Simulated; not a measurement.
Reactions of `[OH][GeH2][SiH2]S`.

Computed with an electronic-structure code on PBE0-D4/def2-TZVP structures; ΔE is electronic, products minus reactants. CCSD(T)/CBS adds triple-zeta CCSD(T) − MP2 to the extrapolated MP2 energy (def2 sets, frozen cores). DFT in def2-TZVPP. For Br, Ge outer-core shells are correlated without core-valence functions, which leaves a few kJ/mol of doubt a bond. Scalar relativity is left out up to krypton. Each species was taken in one conformer, which may not be the lowest.

```json
{"reaction": "`[OH][GeH2][SiH2]S` + `[SiH3][GeH3]` → `[OH][GeH2][SiH3]` + `S[SiH2][GeH3]`", "ωB97M-V (kJ/mol)": "6"}
{"reaction": "`[OH][GeH2][SiH2]S` + `[NH2][GeH2][F]` → `[F][GeH2][SiH2]S` + `[NH2][GeH2][OH]`", "ωB97M-V (kJ/mol)": "21"}
{"reaction": "`[OH][GeH2][SiH2]S` + `N[SiH](O)Cl` → `[OH][GeH2][NH][SiH](O)Cl` + `[SiH3]S`", "ωB97M-V (kJ/mol)": "-21"}
{"reaction": "`[OH][GeH2][SiH2]S` + `OCSC[SiH3]` → `[OH][GeH2][CH2][SiH3]` + `OCS[SiH2]S`", "ωB97M-V (kJ/mol)": "-93"}
{"reaction": "`[OH][GeH2][SiH2]S` + HBr → `[OH][GeH2][Br]` + `[SiH3]S`", "ωB97M-V (kJ/mol)": "-77"}
{"reaction": "`[OH][GeH2][SiH2]S` + `NBOCF` → `FCOB[SiH2]S` + `[NH2][GeH2][OH]`", "ωB97M-V (kJ/mol)": "156"}
{"reaction": "`[OH][GeH2][SiH2]S` + silanol → `O[SiH2][SiH2]S` + `[OH][GeH3]`", "ωB97M-V (kJ/mol)": "21"}
{"reaction": "`[OH][GeH2][SiH2]S` + `C=CCN` → `C=C[SiH2]S` + `N[CH2][GeH2][OH]`", "ωB97M-V (kJ/mol)": "-5"}
{"reaction": "`[OH][GeH2][SiH2]S` + silanol → `[OH][GeH2][O][SiH3]` + `[SiH3]S`", "ωB97M-V (kJ/mol)": "-43"}
{"reaction": "`[OH][GeH2][SiH2]S` + `CCCF` → `S[SiH2][GeH3]` + `OCCCF`", "ωB97M-V (kJ/mol)": "104"}
```

Q: Give the CCSD(T)/CBS values in the same order. (Estimate.)

A: the program gave: 6, 20, -22, -95, -73, 148, 21, -6, -43, 106 kJ/mol.

Largest T1 diagnostic: 0.013, for `FCOB[SiH2]S`.

Wall times of runs on species here (2 to 13 atoms): PBE0-D4/def2-TZVPP single point (26 runs), 0.4 to 8.5 s each on 2 to 4 threads, plus one NVIDIA H100 GPU for 2 of the runs; PBE0-D4/def2-TZVP vibrational analysis (17 runs), 3.5 s to 4.4 min each on 2 to 4 threads. They ran on various AMD EPYC, Arm Neoverse and Intel Xeon processors (where recorded). Some hosts and some GPUs were shared with other jobs. The program was a development build.
